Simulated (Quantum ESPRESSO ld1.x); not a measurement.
All-electron atom: the francium ion Fr13+ in [Xe] 4f14 5d4 6s2 (not the ground configuration).

Method: scalar-relativistic Kohn-Sham, LDA (Slater exchange, Perdew-Zunger correlation), spin-unpolarised, spherical densities, point nucleus; computed with ld1.x of Quantum ESPRESSO 7.5.

Energy parts (hartree):
total: -24190.455
kinetic: 27876.797
electron-nucleus: -60151.182
Hartree: 8489.942
exchange-correlation: -406.013

Orbitals (lengths in bohr, moments of r in powers of bohr):
orbital,occ.,eigenvalue (hartree),<r^2>
1s,2,-3733.36,0.0003054
2s,2,-690.420,0.004598
2p,6,-584.992,0.004007
3s,2,-176.979,0.02948
3p,6,-147.280,0.03103
3d,10,-119.332,0.02574
4s,2,-49.4098,0.1380
4p,6,-39.6740,0.1593
4d,10,-29.1522,0.1752
4f,14,-17.7207,0.1820
5s,2,-16.4881,0.5937
5p,6,-13.4403,0.7318
5d,4,-9.97670,0.9614
6s,2,-7.64969,2.112

The highest occupied level is 6s at -208.16 eV. Summed over all electrons, <r^2> = 19.72 bohr^2, which gives a Langevin (diamagnetic) susceptibility term of -15.6 x 10^-6 cm^3/mol. The density falls to 0.001 e/bohr^3 at r = 2.49 bohr.

Run time: the calculation behind this took 0.74 s of wall time on one thread (processor not recorded).
